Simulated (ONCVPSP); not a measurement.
## Pseudopotential generation for platinum (Pt): ONCV, PBE, fully relativistic.

* Element: Pt
* Generator: ONCVPSP 4.0.1
* Type: optimised norm-conserving Vanderbilt (ONCV)
* Functional: PBE
* Relativity: fully relativistic
* Frozen core: [Kr] 4d10 4f14
* Valence charge: 18
* Reference configuration: 5s2 5p6 5d9.5 6s0.5
* Partial waves: 5s+6s: rc 1.20 bohr, ncon 4, nbas 9, qcut 12.4 1/bohr, 3 projectors, debl 2.7 Ha; 5p: rc 1.30 bohr, ncon 4, nbas 8, qcut 6 1/bohr, 2 projectors, debl 0.6 Ha; 5d: rc 2.10 bohr, ncon 5, nbas 10, qcut 7.2 1/bohr, 2 projectors, debl 2.3 Ha
* Local potential: polynomial inside 0.95 bohr (lpopt 5, dvloc0 6 Ha)
* Core correction: Teter function fitted to the true core (icmod 2), fcfact 0.6

Open shells are filled in proportion to 2j + 1.

All-electron outer shells of the reference configuration (PBE, scalar-relativistic, ld1.x):

| shell | level (eV) | outermost node (bohr) | outermost maximum (bohr) |
| --- | --- | --- | --- |
| 5s | -100.56 | 0.49 | 0.87 |
| 4f | -68.79 | – | 0.38 |
| 5p | -54.84 | 0.53 | 0.98 |
| 5d | -5.27 | 0.57 | 1.28 |
| 6s | -5.26 | 1.14 | 2.41 |

**Question.** Does this generation succeed?

**Answer.** No. ONCVPSP 4.0.1 stopped with "ERROR pspot: first pseudo wave function has node, program will stop": the optimised pseudo-wave of the first projector has a node, so the radial equation cannot be inverted for a potential. It happened in the s channel.

The ONCVPSP run behind this lasted 0.37 s of wall time on one thread (processor not recorded).
